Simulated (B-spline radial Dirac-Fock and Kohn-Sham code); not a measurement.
These are calculated numbers from an atomic code on a B-spline grid; the model is relativistic Hartree-Fock (Dirac-Fock) wave functions, averaged over the configuration.

Q: This computed X-ray form factor belongs to an atom or ion in its tabulated ground configuration. Which?

| sin θ/λ (Å⁻¹) | f₀ |
| --- | --- |
| 0.05 | 24.993 |
| 0.25 | 24.815 |
| 0.3 | 24.734 |
| 0.45 | 24.406 |
| 0.8 | 23.188 |
| 0.9 | 22.738 |
| 1.8 | 17.491 |
| 4 | 7.457 |
| 6 | 4.966 |

A: Ra⁶³⁺, with 25 electrons in [Ar] 3d7. f₀ tends to the number of electrons as s goes to zero, which the first rows give only roughly, and the rate of fall reflects the nuclear charge, 88.

Q: This computed X-ray form factor belongs to an atom or ion in its tabulated ground configuration. Which?

```
sin θ/λ (Å⁻¹)     f₀
         0.15  4.960
          0.2  4.929
         0.35  4.789
          0.4  4.727
         0.45  4.658
          0.7  4.236
          0.9  3.837
            1  3.631
            5  0.962
```

A: Cr¹⁹⁺, with 5 electrons in [He] 2s2 2p1. f₀ tends to the number of electrons as s goes to zero, which the first rows give only roughly, and the rate of fall reflects the nuclear charge, 24.

Q: This computed X-ray form factor belongs to an atom or ion in its tabulated ground configuration. Which?

| sin θ/λ (Å⁻¹) | f₀ |
| --- | --- |
| 0.08 | 16.919 |
| 0.1 | 16.874 |
| 0.22 | 16.405 |
| 0.32 | 15.783 |
| 0.57 | 13.614 |
| 1.02 | 9.508 |
| 1.49 | 6.924 |
| 2.19 | 5.117 |
| 4.71 | 1.635 |

A: Sr²¹⁺, with 17 electrons in [Ne] 3s2 3p5. f₀ tends to the number of electrons as s goes to zero, which the first rows give only roughly, and the rate of fall reflects the nuclear charge, 38.

Q: This computed X-ray form factor belongs to an atom or ion in its tabulated ground configuration. Which?

```
sin θ/λ (Å⁻¹)      f₀
          0.1  17.968
         0.15  17.928
          0.2  17.873
          0.3  17.715
          0.4  17.499
          0.6  16.903
          0.7  16.533
          1.4  13.154
            5   4.588
```

A: Tm⁵¹⁺, with 18 electrons in [Ne] 3s2 3p6. f₀ tends to the number of electrons as s goes to zero, which the first rows give only roughly, and the rate of fall reflects the nuclear charge, 69.
